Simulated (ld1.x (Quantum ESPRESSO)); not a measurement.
**PBE ultrasoft dataset for rhenium (Re), scalar-relativistic all-electron reference.**

Re (Z = 75), ultrasoft, made with ld1.x (Quantum ESPRESSO) 7.5 (PBE, scalar-relativistic). Core [Kr] 4d10 4f14, reference 5s2 5p6 5d5 6s1.75 6p0.25. Waves: 5s (bound): rcut 1.60, rcutus 1.80 bohr; 6s (bound): rcut 1.60, rcutus 1.80 bohr; 5p (bound): rcut 1.95, rcutus 2.05 bohr; 6p (bound): rcut 1.95, rcutus 2.05 bohr; 5d (bound): rcut 2.05, rcutus 2.25 bohr; 5d channel at 0.15 Ry: rcut 2.05, rcutus 2.25 bohr. Local part: all-electron potential smoothed inside 2.15 bohr (lloc = -1). Core correction: none. Augmentation charge: built from norm-conserving waves at rcut, not smoothed further.

Task: Is a potential produced?

Result: No. ld1.x (Quantum ESPRESSO) 7.5 stopped with "chargeps: negative rho": the pseudo-density turned negative during the self-consistent test, most likely because a state had been found with a wrong node count and its wave set to zero before. Before that it printed "Warning: n=1, l=0 expected 0 nodes, found 1".

Time and hardware: the calculation behind this lasted 0.49 s of wall time on one thread (processor not recorded).
